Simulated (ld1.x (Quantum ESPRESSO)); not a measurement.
potassium: ultrasoft pseudisation with PBE, scalar-relativistic reference atom.

Input for ld1.x (Quantum ESPRESSO) 7.5:

```
&input
   title='K', zed=19., rel=1, dft='PBE', iswitch=3,
   config='[Ar] 3d-2 4s1 4p0',
   nld=3, rlderiv=3.55, eminld=-5.0, emaxld=5.0, deld=0.02
 /
 &inputp
   pseudotype=3, tm=.true., lloc=-1, rcloc=2.70,
   nlcc=.false.,
   which_augfun='PSQ', rmatch_augfun_nc=.true.,
   file_pseudopw='K.UPF', file_wfcaegen='ae.wfc', file_wfcncgen='nc.wfc', file_beta='beta', file_chi='chi', file_wfcusgen='us.wfc'
 /
6
3S  1  0   2.00   0.00  1.95  2.50  0.0
4S  2  0   1.00   0.00  1.95  2.50  0.0
3P  2  1   6.00   0.00  2.35  3.25  0.0
4P  3  1   0.00   0.00  2.35  3.25  0.0
3D  3  2  -2.00   0.35  2.30  2.95  0.0
3D  3  2  -2.00   1.05  2.30  2.95  0.0
 &test
   configts(1)='3s2 3p6 4s1 4p0'
 /
```

Command:

```bash
ld1.x < K.in > K.out
```

The program printed (shortened: banner, matrices, multipoles, cross overlaps and the repeated all-electron block are left out):

```
Program LD1 v.7.5
     --------------------------- All-electron run ----------------------------

     K
     scalar relativistic calculation

     atomic number is 19.00
     dft =PBE   lsd =0 sic =0 latt =0  beta=0.20 tr2=1.0E-14
     Exchange-correlation= PBE
                           (   1   4   3   4   0   0   0)
     mesh =1165 r(mesh) = 100.03909 a.u. xmin = -7.00 dx = 0.01250
     1 Ry =  13.60569312 eV, c = 137.03599908

     n l     nl                  e(Ry)          e(Ha)          e(eV)
     1 0     1S 1( 2.00)      -258.8808      -129.4404     -3522.2524
     2 0     2S 1( 2.00)       -25.9748       -12.9874      -353.4056
     2 1     2P 1( 6.00)       -20.5884       -10.2942      -280.1191
     3 0     3S 1( 2.00)        -2.5976        -1.2988       -35.3428
     3 1     3P 1( 6.00)        -1.3828        -0.6914       -18.8133
     4 0     4S 1( 1.00)        -0.1704        -0.0852        -2.3190
     4 1     4P 1( 0.00)        -0.0591        -0.0296        -0.8045

     final scf error:  5.6E-15 reached in  24 iterations

     Etot =   -1204.175386 Ry,    -602.087693 Ha,  -16383.640768 eV

     Ekin =    1211.394882 Ry,     605.697441 Ha,   16481.867017 eV
     Encl =   -2865.721864 Ry,   -1432.860932 Ha,  -38990.132255 eV
     Eh   =     516.863059 Ry,     258.431529 Ha,    7032.280166 eV
     Exc  =     -66.711463 Ry,     -33.355732 Ha,    -907.655696 eV

     normalization and overlap integrals

     s(1S/1S) =  1.000000  <r> =   0.0811  <r2> =    0.0088  r(max) =   0.0533
     s(2S/2S) =  1.000000  <r> =   0.3876  <r2> =    0.1781  r(max) =   0.3184
     s(2P/2P) =  1.000000  <r> =   0.3506  <r2> =    0.1524  r(max) =   0.2640
     s(3S/3S) =  1.000000  <r> =   1.2687  <r2> =    1.8646  r(max) =   1.0839
     s(3P/3P) =  1.000000  <r> =   1.4349  <r2> =    2.4503  r(max) =   1.1538
     s(4S/4S) =  1.000000  <r> =   5.0068  <r2> =   29.0044  r(max) =   4.1810
     s(4P/4P) =  1.000000  <r> =   7.1301  <r2> =   59.2675  r(max) =   5.7148

     ------------------------ End of All-electron run ------------------------

     --------------------- Generating US pseudopotential ---------------------

      Generating local potential from pseudized AE potential:
      Matching radius rcloc =   2.7000

      Local pseudo, rcloc= 2.733 Estimated cut-off energy=     3.26 Ry
      Wfc-us  3S rcutus= 2.473  Estimated cut-off energy=     9.12 Ry
      Wfc-us  4S rcutus= 2.473  Estimated cut-off energy=    18.87 Ry
      Wfc-us  3P rcutus= 3.256  Estimated cut-off energy=     8.27 Ry
      Wfc-us  4P rcutus= 3.256  Estimated cut-off energy=    15.69 Ry
      Wfc-us  3D rcutus= 2.946  Estimated cut-off energy=    14.00 Ry
      Wfc-us  3D rcutus= 2.946  Estimated cut-off energy=    24.04 Ry

     Q pseudized with Bessel functions
     Expected ecutrho=      97.2034 due to l1=  0   l2=  2

     ------------------- End of pseudopotential generation -------------------

     Computing logarithmic derivative in   3.53188
     Computing logarithmic derivative in   3.53188
     Computing the partial wave expansion
     R is outside the sphere for l=    0 j= 0.00
     R is outside the sphere for l=    0 j= 0.00
     R is outside the sphere for l=    1 j= 0.00
     R is outside the sphere for l=    1 j= 0.00
     R is outside the sphere for l=    2 j= 0.00
     R is outside the sphere for l=    2 j= 0.00

     ---------------------- Testing the pseudopotential ----------------------

     K
     scalar relativistic calculation

     atomic number is 19.00   valence charge is  9.00
     dft =PBE   lsd =0 sic =0 latt =0  beta=0.20 tr2=1.0E-14
     mesh =1165 r(mesh) = 100.03909 xmin = -7.00 dx = 0.01250

     n l     nl             e AE (Ry)        e PS (Ry)    De AE-PS (Ry)
     1 0     3S   1( 2.00)       -2.59765       -2.59764       -0.00001
     2 1     3P   1( 6.00)       -1.38276       -1.38275       -0.00001
     2 0     4S   1( 1.00)       -0.17044       -0.17044       -0.00000
     3 1     4P   1( 0.00)       -0.05913       -0.05913        0.00000

     eps = 2.8E-15  iter =  4

     Etot =   -1204.175386 Ry,    -602.087693 Ha,  -16383.640768 eV
     Etotps =   -57.581061 Ry,     -28.790530 Ha,    -783.430242 eV

     Ekin =       5.756802 Ry,       2.878401 Ha,      78.325281 eV
     Encl =    -100.869750 Ry,     -50.434875 Ha,   -1372.402859 eV
     Ehrt =      46.470243 Ry,      23.235121 Ha,     632.259863 eV
     Ecxc =      -8.550983 Ry,      -4.275492 Ha,    -116.342056 eV
     Epseu=      -0.387372 Ry,      -0.193686 Ha,      -5.270471 eV

     ---------------------- End of pseudopotential test ----------------------
```

Generation and configuration tests took about 1.2 s on one core of a shared server CPU.
